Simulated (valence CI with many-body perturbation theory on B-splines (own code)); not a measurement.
**E1 line list for At IV**

Computed by configuration interaction combined with many-body perturbation theory (CI+MBPT): four valence electrons over a frozen Dirac-Fock core [Xe] 4f14 5d10, radial functions for each j: 11 s, 11 p, 10 d, 8 f, 5 g, 2 h, with the one-electron correlation potential Σ1, the two-electron term Σ2, the three-electron term Σ3, Breit, model QED; selected CI, second order for the rest, scaled by the run's own slope (own B-spline code, finite nucleus).

No measured levels were compared; by estimate levels hold to about 250 cm⁻¹ or 0.2 % of their energy and the worst to 1 %, as in measured heavy ions of charge 2 to 7; those with d or f electrons hold less well. Among the levels kept, up to 390 cm⁻¹ of a level comes from second order outside the variational space, and about a tenth of that is noise between levels of different J, which matters for small intervals. The list stops below the first excitations out of the core.

Lines 251 to 300 of 493 in falling wavelength, among levels below 233101 cm⁻¹, chosen from the strongest by gf and those to the six lowest levels. Wavelengths and rates use the calculated energies, so an error of 300 cm⁻¹ moves a line at 2107 Å by 0.63 % and its rate by three times that or more. Electric multipoles are in the length gauge, E1 and E2 with the static RPA response of the core. Weak lines are less certain than strong ones. Lines between different terms over intervals too small for the method are left out, as are lines whose strength nearly cancels. Where a level lies close to another of its J and parity, the split of strength between their lines is uncertain. The highest levels of a list are the least certain.

Levels are named by their leading jj configuration (3d3/2^4 stands for four electrons in 3d with j = 3/2), which in mixed levels can hold well under half, so a name can repeat and another be missing. Letters in brackets count levels of one name in rising energy.

```
λ vac (Å)                   Upper                       Lower   A (s⁻¹)  log gf  Branch %
     2107  (6s^2 6p3/2 7p1/2) J=1  (6s 6p1/2 6p3/2^2) J=1 [a]  5.33e+07   -0.97       9.0
     2100  (6s^2 6p1/2 8p1/2) J=1      (6s^2 6p3/2 6d3/2) J=0  8.69e+05   -2.76       0.3
     2098  (6s^2 6p1/2 8p1/2) J=1      (6s^2 6p3/2 6d3/2) J=1  5.83e+06   -1.94       1.9
     2096  (6s 6p1/2^2 6d3/2) J=2      (6s^2 6p3/2 6d3/2) J=2  1.78e+05   -3.23       0.0
     2082  (5f7/2 6s^2 6p3/2) J=2      (6s^2 6p3/2 6d5/2) J=2  1.17e+08   -0.42      22.0
     2081  (6s^2 6p3/2 7p1/2) J=2  (6s 6p1/2 6p3/2^2) J=1 [a]  3.93e+05   -2.89       0.1
     2076  (6s^2 6p1/2 7d3/2) J=2      (6s^2 6p1/2 7p1/2) J=1  8.91e+08    0.46      60.5
     2073  (6s^2 6p1/2 7p3/2) J=2  (6s 6p1/2 6p3/2^2) J=2 [a]  2.21e+07   -1.15       3.0
     2066  (6s^2 6p1/2 8p1/2) J=1      (6s^2 6p3/2 6d3/2) J=2  4.87e+06   -2.03       1.6
     2038  (5f7/2 6s^2 6p3/2) J=3  (6s 6p1/2 6p3/2^2) J=2 [b]  5.81e+05   -2.60       0.2
     2013  (5f7/2 6s^2 6p3/2) J=2  (6s 6p1/2 6p3/2^2) J=1 [b]  7.90e+07   -0.62      14.9
     2010  (6s^2 6p1/2 7p1/2) J=0      (6s 6p1/2^2 6p3/2) J=1  1.61e+08   -1.01      29.0
     1999  (6s 6p1/2^2 6d3/2) J=1         (6s^2 6p3/2 7s) J=1  2.54e+05   -3.34       0.1
     1986  (6s 6p1/2^2 6d3/2) J=2      (6s^2 6p3/2 6d3/2) J=3  3.14e+06   -2.03       0.4
     1980  (6s^2 6p1/2 7d3/2) J=1      (6s^2 6p1/2 7p1/2) J=1  2.86e+08   -0.30       7.0
     1978  (6s^2 6p1/2 7d5/2) J=2      (6s^2 6p1/2 7p1/2) J=1  1.26e+06   -2.43       0.1
     1969  (5f5/2 6s^2 6p3/2) J=2  (6s 6p1/2 6p3/2^2) J=2 [b]  1.83e+07   -1.27       5.6
     1961  (6s^2 6p3/2 7p1/2) J=1      (6s 6p1/2 6p3/2^2) J=0  1.41e+07   -1.61       2.4
     1952  (6s 6p1/2^2 6p3/2) J=2          (6s^2 6p3/2^2) J=2  1.24e+06   -2.45       1.2
     1951  (6s 6p1/2^2 6d3/2) J=2         (6s^2 6p3/2 7s) J=2  1.54e+06   -2.36       0.2
     1938  (6s 6p1/2^2 6d3/2) J=2         (6s^2 6p3/2 7s) J=1  5.21e+05   -2.83       0.1
     1930  (6s^2 6p3/2 7p3/2) J=0  (6s 6p1/2 6p3/2^2) J=1 [b]  4.62e+07   -1.59       6.5
     1925  (6s^2 6p1/2 8p1/2) J=1         (6s^2 6p3/2 7s) J=2  5.94e+05   -3.00       0.2
     1912  (6s^2 6p1/2 8p1/2) J=1         (6s^2 6p3/2 7s) J=1  7.19e+05   -2.93       0.2
     1909  (6s^2 6p3/2 7p3/2) J=3  (6s 6p1/2 6p3/2^2) J=2 [b]  6.46e+06   -1.61       0.7
     1898  (6s^2 6p3/2 7p3/2) J=1  (6s 6p1/2 6p3/2^2) J=2 [b]  1.02e+07   -1.78       1.4
     1880  (5f5/2 6s^2 6p3/2) J=1  (6s 6p1/2 6p3/2^2) J=2 [b]  2.77e+07   -1.36       5.1
     1876  (6s 6p1/2^2 6p3/2) J=1          (6s^2 6p3/2^2) J=0  7.66e+04   -3.92       0.0
     1860  (5f5/2 6s^2 6p3/2) J=2  (6s 6p1/2 6p3/2^2) J=1 [a]  1.08e+08   -0.55      32.8
     1845  (5f5/2 6s^2 6p1/2) J=2      (6s 6p1/2^2 6p3/2) J=1  9.84e+07   -0.60      20.0
     1842  (6s^2 6p3/2 7p3/2) J=2  (6s 6p1/2 6p3/2^2) J=2 [b]  2.85e+05   -3.14       0.0
     1809  (6s^2 6p1/2 7p3/2) J=1      (6s 6p1/2^2 6p3/2) J=1  2.43e+07   -1.45       2.6
     1783  (6s 6p1/2^2 6d3/2) J=2      (6s^2 6p3/2 6d5/2) J=2  2.20e+05   -3.28       0.0
     1780  (5f5/2 6s^2 6p3/2) J=1  (6s 6p1/2 6p3/2^2) J=1 [a]  1.20e+08   -0.77      22.0
     1767  (6s^2 6p3/2 7p1/2) J=1      (6s^2 6p1/2 6d5/2) J=2  4.91e+07   -1.16       8.3
     1762  (6s^2 6p1/2 8p1/2) J=1      (6s^2 6p3/2 6d5/2) J=2  3.19e+05   -3.35       0.1
     1759  (6s^2 6p3/2 7p1/2) J=2      (6s 6p1/2 6p3/2^2) J=3  5.44e+07   -0.90       9.9
     1755  (6s^2 6p1/2 7p3/2) J=2      (6s 6p1/2^2 6p3/2) J=1  1.03e+08   -0.62      13.8
     1755  (5f5/2 6s^2 6p3/2) J=3      (6s 6p1/2 6p3/2^2) J=3  1.51e+07   -1.31       5.0
     1749  (6s^2 6p3/2 7p1/2) J=2      (6s^2 6p1/2 6d5/2) J=2  4.49e+07   -0.99       8.2
     1747  (6s^2 6p3/2 7p3/2) J=2  (6s 6p1/2 6p3/2^2) J=1 [a]  2.71e+07   -1.21       3.6
     1745  (5f5/2 6s^2 6p3/2) J=3      (6s^2 6p1/2 6d5/2) J=2  6.52e+07   -0.68      21.6
     1736  (6s^2 6p3/2 7p1/2) J=1      (6s^2 6p1/2 6d3/2) J=1  4.35e+05   -3.23       0.1
     1735  (5f7/2 6s^2 6p3/2) J=2  (6s 6p1/2 6p3/2^2) J=2 [b]  1.19e+07   -1.57       2.2
     1732  (6s 6p1/2^2 6d3/2) J=2  (6s 6p1/2 6p3/2^2) J=1 [b]  8.74e+05   -2.71       0.1
     1718  (6s^2 6p3/2 7p1/2) J=2      (6s^2 6p1/2 6d3/2) J=1  9.18e+06   -1.69       1.7
     1712  (6s^2 6p1/2 8p1/2) J=1  (6s 6p1/2 6p3/2^2) J=1 [b]  9.02e+05   -2.92       0.3
     1709  (5f7/2 6s^2 6p3/2) J=4      (6s 6p1/2 6p3/2^2) J=3  1.42e+08   -0.25      49.6
     1690  (6s^2 6p3/2 7p3/2) J=1      (6s 6p1/2 6p3/2^2) J=0  8.03e+07   -0.99      10.9
     1675  (5f5/2 6s^2 6p3/2) J=1      (6s 6p1/2 6p3/2^2) J=0  4.12e+07   -1.28       7.6
```

The run behind this took 4.4 min (wall time) on one thread of Intel Xeon at 2.3 GHz. The host was shared, so the time is rough.
